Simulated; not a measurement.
Program: an electronic-structure code. Geometries: PBE0-D4/def2-TZVP. ΔE: electronic, gas phase. CBS: MP2 limit from def2 TZ/QZ plus the TZ coupled-cluster correction, frozen cores. For Br outer-core shells are correlated without core-valence functions, which leaves a few kJ/mol of doubt a bond. Scalar relativity is left out up to krypton. Each species was taken in one conformer, which may not be the lowest.

Reaction (ligand exchange at the Si–N bond): `OC(F)=C=N[SiH3]` + `O[SiH](O)Br` → `O[SiH](Br)O[SiH3]` + `N=C=C(O)F`

| species | CCSD(T)/def2-TZVPP energy (Eh) |
| --- | --- |
| `OC(F)=C=N[SiH3]` | -597.00295 |
| `O[SiH](O)Br` | -3013.99099 |
| `O[SiH](Br)O[SiH3]` | -3304.28508 |
| `N=C=C(O)F` | -306.73039 |

Question: Work out ΔE.

Answer: ΔE = (-3304.28508) + (-306.73039) − (-597.00295) − (-3013.99099) = -0.02153 Eh = -0.59 eV. CCSD(T)/CBS gives -0.58 eV.

Largest T1 diagnostic among the species: 0.014.

The D4 term adds −0.04 eV with B3LYP and −0.02 eV with PBE0; it sums over pairs of atoms, weighted by their polarisabilities, and B3LYP, whose exchange is more repulsive, gets the larger term. From PBE to PBE0 (25 % exact exchange), in def2-TZVPP and without D4, ΔE moves by −0.04 eV.

B3LYP here is the variant with VWN-RPA as its local correlation; programs differ in this.

Wall times of runs on species here (7 to 10 atoms): PBE0-D4/def2-TZVPP single point (4 runs), 2.3 to 3.6 s each; PBE0-D4/def2-TZVP vibrational analysis (3 runs), 87 s to 3 min each. They ran on 2 to 4 threads of various AMD EPYC and Arm Neoverse processors (where recorded). Some hosts were shared, and the program was a development build.
